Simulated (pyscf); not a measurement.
Optimised with ωB97X-D3(BJ)/def2-SVP in PySCF.

Q: Estimate the classical barrier height and the reaction energy of `[Cl][CH2][HfH]([Cl])[Cl]` → `[CH3][Hf]([Cl])([Cl])[Cl]` at ωB97M-D3(BJ)/def2-TZVP. The step runs on the singlet surface, breaks C–Cl, H–Hf and forms C–H, Cl–Hf; take the reactant's lowest minimum found as zero.

A: ΔE‡ = 0.62 eV, ΔE = -2.64 eV. Zero-point energy shifts the barrier by -0.07 eV. It is a concerted two-bond exchange, with an imaginary mode of 588i cm⁻¹. What is counted as formed (Cl–Hf) is already present as a longer contact within the reactant molecule. Cl–CH₂–HfH(Cl)–Cl is closed by a dative Cl–Hf contact. This is the saddle that the search found; another between the same sides may lie lower. Elements past Kr carry the def2 core potentials, without spin-orbit coupling.
